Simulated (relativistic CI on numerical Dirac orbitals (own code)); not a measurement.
**Cn¹⁰¹⁺: sensitivity of the levels to the model**

Base calculation: Dirac-Coulomb-Breit CI, separate exchange-only KLI orbitals for each configuration, a model potential for QED, unscaled Slater integrals.

Configurations in the expansion (outside the closed core [Ne]): 3s, 3p, 3d, 4s, 4p, 4d, 4f, 5s, 5p, 5d, 5f, 5g, 6s, 6p, 6d. Levels of other configurations are missing.

Variants: (1) P86 correlation estimate; (2) configuration mixing switched off. Shifts of the energy above 3s ²S1/2, in eV, for the lowest level and the first level of each name with at least 55 % of one term (blank where a level changes its place among those of its configuration and J or its character, or is not in the variant):

```tsv
Level	Base	Δ(1)	Δ(2)
3s ²S1/2	0.0	0.0	0.0
3p ²P°1/2	302.8	0.0	+0.3
3p ²P°3/2	3383.8	0.0	-0.2
3d ²D3/2	3695.2	0.0	-0.1
3d ²D5/2	4256.5	0.0	-0.3
4s ²S1/2	9538.1	+0.4	-0.4
4p ²P°1/2	9659.1	+0.5	-0.5
4p ²P°3/2	10912.5	+0.5	-0.3
4d ²D3/2	11029.9	+0.6	-0.3
4d ²D5/2	11272.7	+0.6	-0.3
4f ²F°5/2	11325.2	+0.8	-0.3
4f ²F°7/2	11432.2	+0.8	-0.3
5s ²S1/2	13685.0	+0.8	-0.4
5p ²P°1/2	13744.2	+0.8	-0.5
```

At this charge energies of transitions that change n are usually good to better than 1 %, and those within a shell (Δn = 0) to a few per cent.

Ionisation energy from the two ground configurations alone: base 20361.7 eV.

Time and hardware: 3 timed runs behind this needed 1.1 s of wall time each, on one thread (processor not recorded).
